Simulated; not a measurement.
Question: The table gives one normalised radial function P(r) = r R(r) (large component) of Mt in [Rn] 5f14 6d6.75 7s2 7p0.25 (r in bohr). Calculated with a radial shooting solver on a logarithmic mesh with Libxc functionals: Dirac Kohn-Sham, PBE, spin-unpolarised, spherical densities, point nucleus; open shells are shared between the two j in proportion to 2j + 1.

r	P
0.002955	0.0173
0.004892	0.0390
0.008097	0.0815
0.0134	0.1487
0.02219	0.2089
0.03673	0.1511
0.0608	-0.1209
0.1014	-0.2661
0.1679	0.2229
0.278	0.2002
0.4601	-0.5616
0.7617	0.3368
1.261	1.0307
2.087	0.4238
3.483	0.0432
5.765	0.0008
9.543	0.0000
15.8	0.0000

Which n and l does it have? It may be an empty orbital.

Answer: n = 6, l = 1: the number of nodes gives n - l - 1 = 4, the rise at small r points to l (this Dirac orbital starts as r^gamma with gamma = sqrt((l + 1)^2 - (Z/c)^2) = 1.84; the j = 3/2 orbital of l + 1 starts with the same power, but with a smaller coefficient, and then steepens), and the extent must fit the shell. The curve is that of 6p3/2; the two j differ most near the nucleus, where j = l - 1/2 has the larger amplitude, and in heavy atoms j = l - 1/2 is also the more compact. 6p3/2: eigenvalue -44.583 eV, 4 radial nodes at r = 0.0503, 0.140, 0.312, 0.675 bohr, <r> = 1.33 bohr, 90 % of the charge inside 1.91 bohr.

The calculation behind this took 0.28 s on one thread (processor not recorded).
